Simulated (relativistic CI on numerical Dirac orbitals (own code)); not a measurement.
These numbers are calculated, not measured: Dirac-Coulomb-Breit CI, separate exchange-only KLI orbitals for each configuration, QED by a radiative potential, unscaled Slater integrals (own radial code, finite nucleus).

The strongest absorption lines from the ground level of an ion, among the configurations computed and to levels below about 2800 eV (vacuum wavelength in Å, gf): 4.4851 (0.083), 4.4988 (0.7), 4.5017 (0.48), 4.5141 (0.34), 4.5180 (0.08), 20.225 (1.9), 21.336 (1.3), 22.231 (0.12).

Question: Which ion is it?
A. Rn LXIV
B. Rn LXII
C. Tl LVII
D. Pa LXVII

Answer: B. Rn LXII has 25 electrons and the ground level 3s2 3p6 3d7 4F_9/2; the strongest line goes to 3s2 3p5 3d8 4D°_7/2. The pattern of lines fixes the number of electrons, and along that sequence the line energies rise steadily with the charge (about as its square where n changes within one kind of shell, about linearly where n is kept but much faster in heavy ions where fine structure, which grows about as Z⁴, sets the gap, and irregularly where shells cross), which fixes Z. Configurations outside the model, such as inner-shell arrays, can give stronger lines. At this charge energies of transitions that change n are usually good to better than 1 %, and those within a shell (Δn = 0) to a few per cent.

LS names give the leading component of a level, which can be under half, so a name can repeat, a term be missing and a line seem to break the LS rules.

Time and hardware: the calculation behind this took 1.5 s of wall time on one thread (processor not recorded).
